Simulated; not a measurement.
Results at the PBE0-D4/def2-TZVP geometry: size of the dipole moment (ωB97M-V/def2-TZVPP) 2.00 D; HOMO energy (ωB97M-V/def2-TZVPP) -9.79 eV; LUMO energy (B3LYP/def2-TZVPP) -0.06 eV.

Q: Which molecule gave them?
A. `C[SiH2]C[SiH2]Cl`
B. `C=C[Si](N)(O)Cl`
C. `C[SiH](F)Br`
D. `C[Si](C)([SiH3])Cl`

A: D. The others give `C=C[Si](N)(O)Cl`: 3.03, -10.25, -0.93; `C[SiH](F)Br`: 2.11, -10.71, 0.28; `C[SiH2]C[SiH2]Cl`: 2.19, -10.67, -0.12.

B3LYP here is the variant with VWN-RPA as its local correlation; programs differ in this.

Wall-clock time of a run on species here: PBE0-D4/def2-TZVP vibrational analysis, 1.7 min. It ran on 4 threads of Intel Xeon Platinum 8259CL. Shared host; development build.
